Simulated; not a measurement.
The cobalt ion Co2+, configuration [Ar] 3d7 (the NIST ground configuration).

Method: Dirac Kohn-Sham, PBEsol, spin-unpolarised, spherical densities, point nucleus; open shells fill j = l - 1/2 first; computed with a radial shooting solver on a logarithmic mesh with Libxc functionals.

Energy parts (eV):
part                      energy
total                 -37850.973
kinetic                38416.314
electron-nucleus      -90329.813
Hartree                15632.534
exchange-correlation   -1570.008

Orbitals (lengths in bohr, moments of r in powers of bohr; r(max) is where P^2 peaks; r(90%) holds 90 % of the orbital's charge):
orbital,occ.,eigenvalue (eV),r(max),r(90%),<r>
1s1/2,2,-7602.945,0.03680,0.100,0.05622
2s1/2,2,-916.4301,0.2133,0.396,0.2555
2p1/2,2,-797.7815,0.1703,0.366,0.2229
2p3/2,4,-782.9769,0.1728,0.370,0.2261
3s1/2,2,-121.1060,0.6695,1.16,0.7751
3p1/2,2,-85.7524,0.6742,1.25,0.8106
3p3/2,4,-83.9036,0.6817,1.27,0.8204
3d3/2,4,-27.1262,0.6664,1.76,1.017
3d5/2,3,-26.9279,0.6691,1.77,1.023

The highest occupied level is 3d5/2 at -26.928 eV. For comparison, the ionisation energy in NIST's Atomic Spectra Database is 33.5 eV (semi-empirical). In exact Kohn-Sham theory the highest level is minus the ionisation energy, but local and semilocal functionals leave it too shallow, through self-interaction and a potential that decays too fast; potentials with the right tail come closer. Summed over all electrons, <r^2> = 16.13 bohr^2, which gives a Langevin (diamagnetic) susceptibility term of -12.8 x 10^-6 cm^3/mol.

Beside tabulated values, note that spin-unpolarised runs miss the spin-polarisation part of the exchange energy of open shells.

Cost: the calculation behind this took 0.08 s (wall time) on one thread (processor not recorded).
